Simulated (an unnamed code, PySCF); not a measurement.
Reaction R1 + R2 → P1, each structure at its B3LYP-D3(BJ)/def2-TZVP stationary point, reached from a drawn start (curvature not checked).
R1, H2O (SMILES O) (charge 0, multiplicity 1):
```xyz
3

O      0.000     0.000     0.390
H      0.000     0.765    -0.195
H      0.000    -0.765    -0.195
```
P1, Ge2H8O2 (SMILES [OH][GeH3].[OH][GeH3]) (charge 0, multiplicity 1):
```xyz
12

Ge    -1.78988    -0.70795     1.02550
H     -2.54910    -1.95726     1.50880
H     -1.86969    -0.53004    -0.49031
H     -2.25246     0.54053     1.79345
O     -0.02385    -0.97334     1.32933
H      0.18007    -1.19086     2.24422
Ge     1.51939     0.83500    -1.64587
H      1.69161     2.16713    -2.38858
H      0.45081    -0.04221    -2.33485
H      2.85360     0.06190    -1.58215
O      0.97775     1.28980    -0.00620
H      0.81186     0.50711     0.54665
```
R2, Ge2H6O (SMILES [GeH3][O][GeH3]) (charge 0, multiplicity 1):
| atom | x (Å) | y (Å) | z (Å) |
|---|---|---|---|
| O | 0.3660 | -0.7397 | 0.0000 |
| Ge | -1.4171 | -0.7549 | 0.0000 |
| H | -1.8145 | -2.2373 | 0.0000 |
| H | -1.9321 | -0.0343 | -1.2626 |
| H | -1.9321 | -0.0343 | 1.2626 |
| Ge | 1.4593 | 0.6697 | 0.0000 |
| H | 0.6209 | 1.9661 | 0.0000 |
| H | 2.3248 | 0.5823 | -1.2683 |
| H | 2.3248 | 0.5823 | 1.2683 |

P less R. No zero-point or thermal terms; no spin–orbit coupling. One arrangement of each flexible species, with no search for the lowest. No counterpoise correction.

Codes used: unnamed code (Gaussian basis) for Hartree–Fock, density functionals and correlated methods; PySCF for the D3/D4 terms. All values are computed, each at the level named.

Predict the reaction energy from BLYP/def2-TZVPPD.

-2.6 kcal/mol

Estimate the reaction energy that PBE-D3(BJ)/def2-TZVPPD returns for this input.

-4.8 kcal/mol

Predict the reaction energy from HF/aug-cc-pVDZ.

-1.3 kcal/mol

The unnamed code is a program for electronic structure.
